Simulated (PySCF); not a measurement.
Al(F)(OH)2(HOMe) (CH₆AlFO₃), SMILES CO.[OH][Al]([OH])[F] (of its parts, which are bonded in the computed structure), neutral, multiplicity 1.

Geometry: PBE0-D3(BJ)/def2-SVP. One conformer was computed; it need not be the lowest.

The numbers are results of PySCF with IEF-PCM-PBE0/def2-SVP, not measurements.

The values are the electrostatic part of the solvation free energy, E(continuum) − E(gas) at the gas-phase geometry, in a cavity of scaled van der Waals radii (PySCF's table); cavitation and dispersion terms are not included. A continuum can't describe solvent molecules that bind to the metal. In vacuum the orbital gap is 8.59 eV. The dipole moment in vacuum is 3.05 D.

Computed values in water (ε = 78.36), N,N-dimethylformamide (ε = 37.22), ethanol (ε = 24.85):
```csv
solvent,ε,ΔG(elec) (kcal/mol),dipole (D),gap (eV)
water,78.36,-13.1,3.35,8.87
"N,N-dimethylformamide",37.22,-12.8,3.35,8.87
ethanol,24.85,-12.5,3.34,8.86
```
